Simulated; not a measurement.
Results of a calculation; reference values are marked as such.
Species: Ta4+. Configuration: [Xe] 4f14 5f1 (not the ground configuration). Code: a radial shooting solver on a logarithmic mesh with Libxc functionals. Model: scalar-relativistic Kohn-Sham, BLYP, spin-polarised, spherical densities, point nucleus; open shells are filled with parallel spins first (spin-orbit coupling, left out, can overturn this in heavy ions).

Normalised radial functions P(r) = r R(r), r in bohr:

| r | 5p up | 5d down | 5f up |
|---|---|---|---|
| 0.001721 | 0.0041 | 0.0000 | 0.0000 |
| 0.002333 | 0.0068 | 0.0001 | 0.0000 |
| 0.003162 | 0.0112 | 0.0001 | 0.0000 |
| 0.004319 | 0.0187 | 0.0003 | 0.0000 |
| 0.005854 | 0.0306 | 0.0006 | 0.0000 |
| 0.007934 | 0.0491 | 0.0014 | 0.0000 |
| 0.01084 | 0.0778 | 0.0032 | 0.0000 |
| 0.01469 | 0.1174 | 0.0069 | 0.0001 |
| 0.01991 | 0.1677 | 0.0148 | 0.0002 |
| 0.02698 | 0.2207 | 0.0303 | 0.0005 |
| 0.03686 | 0.2555 | 0.0597 | 0.0014 |
| 0.04996 | 0.2324 | 0.1071 | 0.0037 |
| 0.0677 | 0.1131 | 0.1726 | 0.0094 |
| 0.09249 | -0.1088 | 0.2399 | 0.0224 |
| 0.1254 | -0.3207 | 0.2580 | 0.0471 |
| 0.1699 | -0.3326 | 0.1653 | 0.0877 |
| 0.2302 | -0.0222 | -0.0582 | 0.1403 |
| 0.3145 | 0.4238 | -0.3165 | 0.1881 |
| 0.4263 | 0.5072 | -0.3869 | 0.1997 |
| 0.5777 | 0.0214 | -0.1495 | 0.1553 |
| 0.7893 | -0.6932 | 0.3092 | 0.0508 |
| 1.07 | -1.0417 | 0.7131 | -0.0995 |
| 1.45 | -0.8672 | 0.8591 | -0.2844 |
| 1.965 | -0.4496 | 0.7048 | -0.4731 |
| 2.684 | -0.1338 | 0.3899 | -0.5964 |
| 3.638 | -0.0213 | 0.1333 | -0.5468 |
| 4.93 | -0.0014 | 0.0242 | -0.3266 |
| 6.735 | 0.0000 | 0.0018 | -0.1064 |
| 9.128 | 0.0000 | 0.0000 | -0.0165 |

5p up: eigenvalue -85.946 eV, 3 radial nodes at r = 0.0804, 0.234, 0.583 bohr, <r> = 1.25 bohr, 90 % of the charge inside 1.81 bohr. 5d down (empty): eigenvalue -45.389 eV, 2 radial nodes at r = 0.215, 0.645 bohr, <r> = 1.69 bohr, 90 % of the charge inside 2.51 bohr. 5f up: eigenvalue -19.487 eV, 1 radial node at r = 0.884 bohr, <r> = 3.28 bohr, 90 % of the charge inside 4.83 bohr.

Run time: the calculation behind this took 0.42 s of wall time on one thread (processor not recorded).
